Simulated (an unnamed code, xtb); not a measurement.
**Two structures of C5H9Al**

Structure a: a singlet given by its coordinates. Structure b: `C[C@@H]1C=[CH][AlH][CH2]1`, a singlet. Both are isolated molecules in the gas phase, relaxed with PBE-D3(BJ)/def2-SVP; the shapes shown needn't be the lowest conformers.

a (Å):

```xyz
15

C     1.4662    0.2471    1.5239
C     0.5890   -0.7407    0.8098
C    -0.0406   -0.1674   -0.2606
C     0.2066    1.3258   -0.2931
C     0.8788    1.6088    1.0812
Al    2.8602   -0.4793    0.2846
H     3.5217   -1.9059    0.5879
H     3.1659    0.3316   -1.0602
H     1.5884    0.0903    2.6113
H     0.5276   -1.8121    1.0645
H    -0.6522   -0.7069   -0.9987
H     0.8702    1.5949   -1.1463
H    -0.7295    1.9037   -0.4445
H     1.6233    2.4276    1.0262
H     0.1005    1.9226    1.8123
```

Close contacts (Å): C1–C2 1.50, C1–C5 1.55, C1–Al6 2.00, C2–C3 1.37, C2–Al6 2.35, C3–C4 1.51, C4–C5 1.56, C1–H9 1.11, C2–H10 1.10, C3–H11 1.10, C4–H12 1.11, C4–H13 1.11, C5–H14 1.11, C5–H15 1.11, Al6–H7 1.60, Al6–H8 1.60.

b (Å):

```yaml
atoms:
  - { symbol: C, position_ang: [0.0835, 2.2255, -0.9778] }
  - { symbol: C, position_ang: [-0.6421, 0.9714, -0.4594] }
  - { symbol: C, position_ang: [-1.0704, 1.1563, 0.9925] }
  - { symbol: C, position_ang: [-0.8822, 0.2148, 1.9587] }
  - { symbol: C, position_ang: [0.1653, -0.3387, -0.6733] }
  - { symbol: Al, position_ang: [-0.0061, -1.2673, 1.0626] }
  - { symbol: H, position_ang: [-0.5247, 3.1432, -0.8339] }
  - { symbol: H, position_ang: [1.0435, 2.3713, -0.4388] }
  - { symbol: H, position_ang: [0.3110, 2.1316, -2.0586] }
  - { symbol: H, position_ang: [-1.5934, 0.8891, -1.0387] }
  - { symbol: H, position_ang: [-1.5672, 2.1253, 1.2116] }
  - { symbol: H, position_ang: [-1.2374, 0.4271, 2.9803] }
  - { symbol: H, position_ang: [0.4496, -2.7231, 1.5544] }
  - { symbol: H, position_ang: [1.2413, -0.0981, -0.8384] }
  - { symbol: H, position_ang: [-0.1527, -0.8853, -1.5844] }
```

Estimate E(b) − E(a) at the level CCSD(T)/def2-SVP + ΔMP2/def2-TZVPP.

Calculated at CCSD(T)/def2-SVP + ΔMP2/def2-TZVPP: E(b) − E(a) = −9.7 kcal/mol, so structure b lies lower.

The same difference at several levels:

```
                             level             geometry  E(b) − E(a) (kcal/mol)  departure from the last row (kcal/mol)  job, with rough time for the two
               PBE-D3(BJ)/def2-SVP  PBE-D3(BJ)/def2-SVP                      −7.1                                    +2.7                optimisation, 37 s
                       HF/def2-SVP  PBE-D3(BJ)/def2-SVP                     −12.4                                    −2.7           part of the CCSD(T) run
                      MP2/def2-SVP  PBE-D3(BJ)/def2-SVP                      −8.7                                    +1.0           part of the CCSD(T) run
                  CCSD(T)/def2-SVP  PBE-D3(BJ)/def2-SVP                      −9.1                                    +0.6                      single point
CCSD(T)/def2-SVP + ΔMP2/def2-TZVPP  PBE-D3(BJ)/def2-SVP                      −9.7                                                        single point, 27 s
```

None of the levels shown reverses the order. The largest departure from CCSD(T)/def2-SVP + ΔMP2/def2-TZVPP is that of HF/def2-SVP, 2.7 kcal/mol. Levels run at GFN2-xTB geometries aren't shown. The last row adds to CCSD(T) the change of the MP2 difference between the two basis sets, here −0.6 kcal/mol.

With thermal terms from frequencies at re-optimised GFN2-xTB minima (ideal gas, soft modes damped towards free rotors, one conformer each, 298.15 K, 1 atm): on the last row, ΔE + ΔZPE = −7.5, ΔH = −7.3, ΔG = −7.9 kcal/mol.

The correlated steps freeze 10 core orbitals. Mirror images aren't counted in ΔG. Run with the unnamed code, xtb 6.7.1; the last row on 4 threads of Intel(R) Xeon(R) Platinum 8375C CPU @ 2.90GHz (Ice Lake) on a shared host.

Wall times with 15 atoms in the input: unnamed code (10 runs), 0.16 to 25 s each. They ran on 4 threads of Intel Xeon Platinum 8375C (Ice Lake). The machines were shared, so the times are rough. The unnamed code was a development build.
